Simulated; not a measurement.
Be2+, 2 electrons, occupied as [He] (the NIST ground configuration). All-electron calculation, non-relativistic Kohn-Sham, BLYP, spin-unpolarised, spherical densities, point nucleus. Program: a radial shooting solver on a logarithmic mesh with Libxc functionals.

Radial electron density D(r) = 4 pi r^2 rho(r):

r (bohr),D(r) (e/bohr)
0.01363,0.07304
0.01465,0.08367
0.01587,0.09722
0.0172,0.1129
0.01848,0.1290
0.02002,0.1495
0.02169,0.1731
0.0233,0.1974
0.02525,0.2280
0.02735,0.2631
0.02963,0.3032
0.03184,0.3439
0.03449,0.3951
0.03736,0.4531
0.04015,0.5117
0.04349,0.5846
0.04712,0.6664
0.05063,0.7482
0.05485,0.8489
0.05942,0.9605
0.06386,1.071
0.06917,1.204
0.07494,1.350
0.08053,1.491
0.08724,1.659
0.0945,1.838
0.1016,2.008
0.11,2.204
0.1192,2.406
0.1281,2.591
0.1387,2.797
0.1503,3.000
0.1628,3.193
0.175,3.356
0.1895,3.520
0.2053,3.658
0.2207,3.757
0.239,3.833
0.259,3.867
0.2783,3.860
0.3015,3.807
0.3266,3.705
0.3509,3.571
0.3802,3.378
0.4118,3.143
0.4426,2.902
0.4794,2.608
0.5194,2.297
0.5582,2.010
0.6046,1.696
0.655,1.395
0.7039,1.144
0.7625,0.8922
0.826,0.6748
0.8948,0.4936
0.9616,0.3613
1.042,0.2463
1.128,0.1612
1.213,0.1060
1.314,0.06365
1.423,0.03628
1.529,0.02083
1.657,0.01059

D(r) has 1 maximum, at r = 0.265 bohr.

The calculation behind this took 0.02 s of wall time on one thread (processor not recorded).
